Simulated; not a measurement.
C2H9BSSi (`BCS[SiH2]C`). The species carries charge 0 and has multiplicity 1.

```xyz
14

B     0.063   -2.858   -0.726
C    -0.182   -1.411   -0.222
S    -0.061   -0.124   -1.500
Si   -0.560    1.596   -0.345
C     0.698    1.979    0.982
H     0.396   -3.103   -1.847
H    -0.074   -3.753    0.059
H    -1.157   -1.368    0.282
H     0.555   -1.238    0.577
H    -1.893    1.387    0.291
H    -0.650    2.708   -1.327
H     0.778    1.159    1.700
H     1.682    2.148    0.542
H     0.404    2.877    1.533
```

(1) What are the harmonic wavenumbers in cm⁻¹ at PBE0-D4/def2-TZVP (finite differences of forces, unscaled)? (Best estimate.)

(2) Is this a minimum?

(3) Give the ideal-gas thermochemistry at 298.15 K and 1 bar (rigid rotor, harmonic oscillator; point group C1, symmetry number 1).

(4) And at 400, 500, 600, 800 and 1000 K?

(5) Rotational constants (cm⁻¹)?

Results:

(1) The calculation gave: 44, 67, 96, 119, 167, 203, 288, 475, 513, 524, 642, 676, 690, 738, 876, 890, 900, 931, 979, 1001, 1132, 1190, 1259, 1273, 1380, 1446, 1449, 2193, 2226, 2582, 2671, 3009, 3049, 3051, 3131, 3144.

(2) Yes, all 36 modes are real.

(3) Zero-point energy 269.2 kJ/mol; H(298) − E = 295.4 kJ/mol; entropy 391.9 J/(mol·K), of which translation 166.8, rotation 115.3, vibration 109.8; G(298) − E = 178.6 kJ/mol. Modes under 100 cm⁻¹ are hindered rotations or soft bends, so the harmonic entropy is rough.

(4) 
```csv
T (K),H − E (kJ/mol),S (J/mol/K),G − E (kJ/mol)
400,310.7,435.6,136.4
500,328.2,474.7,90.9
600,347.8,510.4,41.6
800,392.0,573.7,-67.0
1000,441.1,628.5,-187.4
```

(5) 0.2005, 0.05374, 0.04683.

Wall times of runs on this molecule (14 atoms): PBE0-D4/def2-TZVP relaxation, 73 s; PBE0-D4/def2-TZVP vibrational analysis, 4.6 min. They ran on 4 threads of Intel Xeon Platinum 8375C. The hosts were shared with other jobs. The program was a development build.
